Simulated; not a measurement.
A set of 12 reactions (substitution), with CCSD(T)/CBS values in kJ/mol:

```
                                                                                  reaction     ΔE
                                        `C=CC[SiH](F)F` + `C=CS` → `C=CCSC=C` + `F[SiH2]F`   44.4
                                 `C[CH2][GeH2][Cl]` + `CB(O)F` → `CCOB(C)F` + `[Cl][GeH3]`   76.4
                                                 `FCCCOCF` + `N=C=O` → `O=C=NCF` + `CCOCF`   24.5
                 `[CH3][GaH][CH2]S` + `[OH][GeH2][SH]` → `C[O][GeH2][SH]` + `S[CH2][GaH2]`   90.2
                                    `CC(C)OBS` + `[OH][Sn][F]` → `CC(C)[O][Sn][F]` + `OBS`   -1.2
    `[CH3][In]([NH2])[NH2]` + `O[SiH2]N[SiH2]Cl` → `CO[SiH2]N[SiH2]Cl` + `[NH2][InH][NH2]`   82.3
                                 `CCCC(C)C` + `C=C(O)[SiH3]` → `C=C([SiH3])OC` + `CCC(C)C`   31.4
`CC(C)NC(C)(C)C` + `[OH][Ga]([Br])[O][SiH3]` → `CC(C)[O][Ga]([Br])[O][SiH3]` + `CC(C)(C)N`   -3.6
                                         `[SiH3]C[Se][SiH3]` + H–F → `FC[Se][SiH3]` + SiH₄   92.3
                                             `O=CCC(F)(F)F` + `OCF` → `O=CCOCF` + `FC(F)F`   57.4
                      `[SiH3]C[SiH](Cl)Cl` + `N[SiH2]F` → `F[SiH2]NC[SiH3]` + `Cl[SiH2]Cl`  120.0
                                                       `CC(=S)CF` + NH₃ → `NC(=S)CF` + CH₄  -52.7
```

Gas-phase electronic energies from the program, PBE0-D4/def2-TZVP geometries. CCSD(T)/CBS is the MP2 limit (def2-TZVPP, def2-QZVPP) plus CCSD(T) − MP2 in def2-TZVPP, frozen cores. This one scheme is used for every species. Functionals use def2-TZVPP. B3LYP here is the variant with VWN-RPA as its local correlation; programs differ in this. Elements past krypton have def2 core potentials. For Br, Ga, Ge, In, Se, Sn outer-core shells are correlated without core-valence functions, which leaves a few kJ/mol of doubt a bond. Scalar relativity is left out up to krypton. One conformer a species, not always the lowest. Close contacts that the SMILES don't draw, and that count in the energies: S···Ga 2.67 Å in `[CH3][GaH][CH2]S`; Ga···S 2.62 Å in `S[CH2][GaH2]`.

(1) Give the mean, mean absolute and largest difference (level minus CCSD(T)/CBS, kJ/mol) for: PBE-D4, r2SCAN-D4, B3LYP-D4, ωB97X-V, ωB97M-V, B2PLYP, PBE, r2SCAN, MP2/def2-TZVPP, CCSD/def2-TZVPP, CCSD(T)/def2-TZVPP, HF/def2-QZVPP, HF/CBS(def2), CCSD/CBS(def2). (Best estimate.)

The largest T1 diagnostic in the set is 0.018, for `N=C=O` (customary mark 0.02).

CCSD(T)/CBS is a level of theory with its own doubt, and the functionals carry their triple-zeta basis error, so these figures describe this set and don't rank the functionals.

## Answers

(1) Computed: 
```
             level   mean  mean absolute  largest
            PBE-D4   -6.8            7.0    -17.6
         r2SCAN-D4   -5.8            6.8    -19.4
          B3LYP-D4   -8.8            9.1    -18.2
           ωB97X-V   -6.9            7.5    -20.0
           ωB97M-V   -3.7            4.8    -14.0
            B2PLYP   -6.3            6.8    -18.6
               PBE   -7.5            8.5    -24.4
            r2SCAN   -6.0            7.2    -20.4
    MP2/def2-TZVPP    1.7            3.9      6.6
   CCSD/def2-TZVPP   -2.7            3.4     -9.0
CCSD(T)/def2-TZVPP   -2.3            2.4     -6.8
     HF/def2-QZVPP  -12.5           14.5    -32.3
      HF/CBS(def2)  -12.5           14.5    -32.3
    CCSD/CBS(def2)   -0.4            1.1      2.8
```

Wall times of runs on species here (2 to 25 atoms): PBE-D4/def2-TZVPP single point (48 runs), 0.2 to 20 s each on 2 to 6 threads, plus one NVIDIA H100 GPU for 10 of the runs; B3LYP-D4/def2-TZVPP single point (48 runs), 0.25 to 24 s each on 2 to 6 threads, plus one NVIDIA H100 GPU for 10 of the runs; wB97X-V/def2-TZVPP single point (48 runs), 0.4 to 33 s each on 2 to 6 threads, plus one NVIDIA H100 GPU for 10 of the runs; CCSD(T)/def2-QZVPP single point (9 runs), 0.75 s to 5.6 min each on 2 to 4 threads; PBE0-D4/def2-TZVP relaxation (48 runs), 0.76 s to 2 min each on 2 to 6 threads, plus one NVIDIA H100 GPU for 12 of the runs; PBE0-D4/def2-TZVP vibrational analysis (31 runs), 1.2 s to 5.9 min each on 2 to 4 threads, plus one NVIDIA H100 GPU for one of the runs. They ran on various AMD EPYC, Arm Neoverse and Intel Xeon processors (where recorded). Some hosts and some GPUs were shared, and the program was a development build.
